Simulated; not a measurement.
Values are calculated unless marked as measured or tabulated.
Task: The mean radii <r> (bohr) of the occupied orbitals of an atom or ion are listed with their occupations. Code: a radial shooting solver on a logarithmic mesh with Libxc functionals. Model: Dirac Kohn-Sham, LB94 model potential, spin-unpolarised, spherical densities, finite nucleus; Fermi nuclear charge, rms radius of each element as measured or else 0.836 A^(1/3) + 0.57 fm.

| orbital | occ. | <r> |
|---|---|---|
| 1s1/2 | 2 | 0.01180 |
| 2s1/2 | 2 | 0.04847 |
| 2p1/2 | 2 | 0.03857 |
| 2p3/2 | 4 | 0.05005 |
| 3s1/2 | 2 | 0.1251 |
| 3p1/2 | 2 | 0.1164 |
| 3p3/2 | 4 | 0.1356 |
| 3d3/2 | 4 | 0.1159 |
| 3d5/2 | 6 | 0.1214 |
| 4s1/2 | 2 | 0.2464 |

Name the element and its charge. Open shells, if any, fill j = l - 1/2 first.

Result: Z = 101, mendelevium, charge +71: Md71+ in [Ar] 3d10 4s2. The 1s radius gives Z: for a bare nucleus <r> = (2 gamma + 1)/(2Z) with gamma = sqrt(1 - (Z/c)^2), 0.01164 bohr for Z = 101, and screening makes it slightly larger (0.01180 here). The occupations add up to 30, and the charge is Z minus that.

The run behind this took 0.08 s (wall time) on one thread (processor not recorded).
